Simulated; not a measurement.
Md4+, 97 electrons, occupied as [Rn] 5f11. Method: Dirac Kohn-Sham, AM05, spin-unpolarised, spherical densities, finite nucleus; open shells fill j = l - 1/2 first; Fermi nuclear charge, rms radius 5.89 fm (estimated from 0.836 A^(1/3) + 0.57 fm); computed with a radial shooting solver on a logarithmic mesh with Libxc functionals.

Normalised radial functions P(r) = r R(r) (large component), r in bohr:

```
   r/bohr * 6s1/2 (the largest magnitude, 1.11, reaches the edge; | marks zero)
0.0004963                             | *
 0.000783                             | *
 0.001226                             |  *
 0.001934                             |  *
 0.003051                             |   *
 0.004814                             |   *
 0.007534                             |  *
  0.01189                             |*
  0.01875                          *  |
  0.02935                        *    |
  0.04631                          *  |
  0.07307                             |     *
   0.1153                             |     *
   0.1804                     *       |
   0.2847                         *   |
   0.4492                             |              *
   0.7031                       *     |
    1.109  *                          |
     1.75               *             |
    2.761                           * |
    4.322                             *
    6.819                             *
```

6s1/2: eigenvalue -107.23 eV, 5 radial nodes at r = 0.0129, 0.0544, 0.140, 0.306, 0.650 bohr, <r> = 1.20 bohr, 90 % of the charge inside 1.70 bohr.

Timing: the calculation behind this took 0.24 s (wall time) on one thread (processor not recorded).
